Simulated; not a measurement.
PBE-D3(BJ) against CCSD(T) for K(OH), multiplicity 1. Each level is taken at its own relaxed geometries (where no basis is named, def2-TZVP; correlated levels with the program's default frozen cores; DFT functionals carry a dispersion term only where D3 is named; B3LYP without a tag has the VWN-RPA local term).

The structure compared is the lowest at CCSD(T) among those that both levels reach and that pass the checks made (modes over 15 cm⁻¹, clear bonding, no singlet with degenerate open orbitals and, where defined, T1 under 0.022 for singlets or 0.03 for open shells and <S²> within 0.1 of the pure value). Its geometry at CCSD(T):

```xyz
3

K     -1.2057    -0.8925    -1.0115
O      0.2835     0.2097     0.2378
H      0.9222     0.6827     0.7737
```
Charge 0, spin multiplicity 1.

```
quantity                               B3LYP/6-31G*     HF  PBE-D3(BJ)  MP2/6-31G*    MP2  CCSD(T)
-------------------------------------  ------------  -----  ----------  ----------  -----  -------
mean O–H bond (Å)                             0.965  0.937           …       0.968  0.959    0.959
mean O–K bond (Å)                             2.168  2.248           …       2.187  2.232    2.235
highest mode (cm⁻¹)                            3812   4204           …        3842   3897     3881
harmonic zero-point energy (kcal/mol)          7.16   7.80           …        7.42   7.33     7.29
```

Problem. Estimate the withheld PBE-D3(BJ) values from the levels shown.

Solution. 
- mean O–H bond (Å), PBE-D3(BJ): 0.966
- mean O–K bond (Å), PBE-D3(BJ): 2.216
- highest mode (cm⁻¹), PBE-D3(BJ): 3787
- harmonic zero-point energy (kcal/mol), PBE-D3(BJ): 6.95

PBE-D3(BJ) − CCSD(T): mean O–H bond (Å) +0.007; mean O–K bond (Å) -0.018; highest mode (cm⁻¹) -94; harmonic zero-point energy (kcal/mol) -0.34.

The ab initio and DFT runs are restricted. Only some starts were tried; other isomers or loose complexes may lie lower. Modes are matched by rank, not by symmetry. 

CCSD(T) is a level with limits of its own, so these are differences from it and not errors. Atoms up to krypton are treated without relativity. Differences are taken before rounding.
MP2/6-31G*, MP2, CCSD(T): Frozen core orbitals: 6, fewer than the noble-gas cores hold.
Bonds are judged by distance (1.2 times the sum of covalent radii, 1.32 for bridging hydrogen, 1.5 where pieces are held stiffly; atoms across a flat four-ring of two O, N, S or halogen bridges, and doubly bridged s-block atoms, are not joined).
